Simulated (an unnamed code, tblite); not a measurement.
Removing and adding an electron: `Fc1cc(-c2sc(C(F)(F)F)cc2F)sc1-c1cc(F)c(-c2cc(F)c(C(F)(F)F)s2)s1`. The state is a singlet with charge 0. Geometry: PBE-D4/def2-SVP. The unnamed code, gas phase; energy differences of separate SCF runs; the oxidised species was run as a doublet alone; the reduced species was run as a doublet alone.

The xTB rows come from tblite. B3LYP takes the VWN-RPA correlation. Single mean-field runs in def2-TZVP are fitted with def2-universal-jkfit.

| level | −HOMO (eV) | vertical IE (eV) | −LUMO (eV) | vertical EA (eV) | HOMO–LUMO gap (eV) | IE − EA (eV) |
| --- | --- | --- | --- | --- | --- | --- |
| GFN1-xTB | 11.42 | 13.20 | 9.78 | 8.02 | 1.64 | 5.18 |
| GFN2-xTB | 10.98 | 12.74 | 9.33 | 7.65 | 1.65 | 5.09 |
| B3LYP-D4/def2-TZVP | 5.91 | 7.18 | 3.13 | 1.98 | 2.78 | 5.21 |

(1) Estimate the rows for PBE-D4/def2-TZVP, PBE0-D4/def2-TZVP.

## Answers

(1) 
```csv
level,−HOMO (eV),vertical IE (eV),−LUMO (eV),vertical EA (eV),HOMO–LUMO gap (eV),IE − EA (eV)
PBE-D4/def2-TZVP,5.26,6.94,3.51,1.94,1.75,5.00
PBE0-D4/def2-TZVP,6.08,7.21,3.01,1.95,3.07,5.26
```

Relaxing the reduced species (PBE-D4/def2-SVP) changes its energy by -0.13 eV at PBE-D4/def2-TZVP, so the adiabatic electron affinity to this nearest minimum is 2.07 eV. At PBE0-D4/def2-TZVP it is 1.93 eV.   Raw xTB energy differences between charge states are shifted by several eV; the methods need an empirical correction for them. Sets without diffuse functions give affinities that are too small.

The unnamed code was a development build.
